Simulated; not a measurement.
Minus the highest occupied eigenvalue as an estimate of the ionisation energy, Ca to Ca19+. The LB94 potential has the -1/r tail that LDA and GGA lack but no energy functional. Calculated with a radial shooting solver on a logarithmic mesh with Libxc functionals: scalar-relativistic Kohn-Sham, LB94 model potential, spin-polarised, spherical densities, finite nucleus; open shells are filled with parallel spins first; Fermi nuclear charge, rms radius 3.4776 fm.

[
 {"species": "Ca", "configuration": "[Ar] 4s2", "HOMO": "4s", "-e(HOMO) (eV)": "6.555", "<r> (bohr)": "3.75", "IE, NIST (eV)": "6.113", "kind": "exp."},
 {"species": "Ca+", "configuration": "[Ar] 4s1", "HOMO": "4s up", "-e(HOMO) (eV)": "12.787", "<r> (bohr)": "3.39", "IE, NIST (eV)": "11.872", "kind": "exp."},
 {"species": "Ca2+", "configuration": "[Ar]", "HOMO": "3p", "-e(HOMO) (eV)": "50.372", "<r> (bohr)": "1.26", "IE, NIST (eV)": "50.913", "kind": "exp."},
 {"species": "Ca3+", "configuration": "[Ne] 3s2 3p5", "HOMO": "3p down", "-e(HOMO) (eV)": "66.993", "<r> (bohr)": "1.21", "IE, NIST (eV)": "67.273", "kind": "semi-emp."},
 {"species": "Ca4+", "configuration": "[Ne] 3s2 3p4", "HOMO": "3p down", "-e(HOMO) (eV)": "84.736", "<r> (bohr)": "1.16", "IE, NIST (eV)": "84.3", "kind": "semi-emp."},
 {"species": "Ca5+", "configuration": "[Ne] 3s2 3p3", "HOMO": "3p up", "-e(HOMO) (eV)": "106.14", "<r> (bohr)": "1.12", "IE, NIST (eV)": "108.8", "kind": "semi-emp."},
 {"species": "Ca6+", "configuration": "[Ne] 3s2 3p2", "HOMO": "3p up", "-e(HOMO) (eV)": "126.11", "<r> (bohr)": "1.08", "IE, NIST (eV)": "127.2", "kind": "semi-emp."},
 {"species": "Ca7+", "configuration": "[Ne] 3s2 3p1", "HOMO": "3p up", "-e(HOMO) (eV)": "147.02", "<r> (bohr)": "1.05", "IE, NIST (eV)": "147.2", "kind": "exp."},
 {"species": "Ca8+", "configuration": "[Ne] 3s2", "HOMO": "3s", "-e(HOMO) (eV)": "189.88", "<r> (bohr)": "0.992", "IE, NIST (eV)": "188.5", "kind": "semi-emp."},
 {"species": "Ca9+", "configuration": "[Ne] 3s1", "HOMO": "3s up", "-e(HOMO) (eV)": "213.89", "<r> (bohr)": "0.969", "IE, NIST (eV)": "211.28", "kind": "semi-emp."},
 {"species": "Ca10+", "configuration": "[Ne]", "HOMO": "2p", "-e(HOMO) (eV)": "583.81", "<r> (bohr)": "0.321", "IE, NIST (eV)": "591.6", "kind": "semi-emp."},
 {"species": "Ca11+", "configuration": "[He] 2s2 2p5", "HOMO": "2p down", "-e(HOMO) (eV)": "650.80", "<r> (bohr)": "0.313", "IE, NIST (eV)": "658", "kind": "semi-emp."},
 {"species": "Ca12+", "configuration": "[He] 2s2 2p4", "HOMO": "2p down", "-e(HOMO) (eV)": "719.45", "<r> (bohr)": "0.305", "IE, NIST (eV)": "729", "kind": "semi-emp."},
 {"species": "Ca13+", "configuration": "[He] 2s2 2p3", "HOMO": "2p up", "-e(HOMO) (eV)": "808.58", "<r> (bohr)": "0.296", "IE, NIST (eV)": "817", "kind": "semi-emp."},
 {"species": "Ca14+", "configuration": "[He] 2s2 2p2", "HOMO": "2p up", "-e(HOMO) (eV)": "884.51", "<r> (bohr)": "0.289", "IE, NIST (eV)": "894.0", "kind": "semi-emp."},
 {"species": "Ca15+", "configuration": "[He] 2s2 2p1", "HOMO": "2p up", "-e(HOMO) (eV)": "961.87", "<r> (bohr)": "0.282", "IE, NIST (eV)": "973.7", "kind": "semi-emp."},
 {"species": "Ca16+", "configuration": "[He] 2s2", "HOMO": "2s", "-e(HOMO) (eV)": "1079.5", "<r> (bohr)": "0.323", "IE, NIST (eV)": "1086.8", "kind": "semi-emp."},
 {"species": "Ca17+", "configuration": "[He] 2s1", "HOMO": "2s up", "-e(HOMO) (eV)": "1154.7", "<r> (bohr)": "0.318", "IE, NIST (eV)": "1157.7", "kind": "theory"},
 {"species": "Ca18+", "configuration": "[He]", "HOMO": "1s", "-e(HOMO) (eV)": "5090.3", "<r> (bohr)": "0.0761", "IE, NIST (eV)": "5128.9", "kind": "theory"},
 {"species": "Ca19+", "configuration": "1s1", "HOMO": "1s up", "-e(HOMO) (eV)": "5425.3", "<r> (bohr)": "0.0746", "IE, NIST (eV)": "5469.9", "kind": "theory"}
]

Reference values: NIST Atomic Spectra Database (exp. = measured, semi-emp. = semi-empirical, theory = theoretical value adopted there). Open shells are spherical and high-spin; term and fine-structure splittings are not resolved.

Run times: 20 timed runs behind this needed 0.01 to 2.7 s of wall time each (median 0.08 s), on one thread (processor not recorded).
